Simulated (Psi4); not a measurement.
CaF$_{2}$, charge +1, doublet, geometry from GFN2-xTB (such geometries of metal compounds can be far from the true shape) (a state made from the parent by changing its charge; the spin is typed, not shown lowest).

Input for Psi4:
```
memory 2 GB

molecule {
1 2
Ca    0.61694194   -0.10118126   -0.23165458
F    -0.86529860    1.21163076   -0.70157681
F    -0.50568349   -0.98678353    1.21636477
}

set {
  basis def2-sv(p)
  reference uks
}

energy('b3lyp')
print_variables()
```

Problem. What does this run give for the <S^2>, nuclear repulsion energy, number of basis functions?

Solution. 
```json
{
  "<S^2>": "0.762",
  "nuclear_repulsion_energy": "108.1941 Eh",
  "number_of_basis_functions": "52"
}
```

The <S^2> belongs to the state on which the SCF converged, which isn't shown to be the lowest. The nuclear repulsion energy and the number of basis functions don't depend on that state.
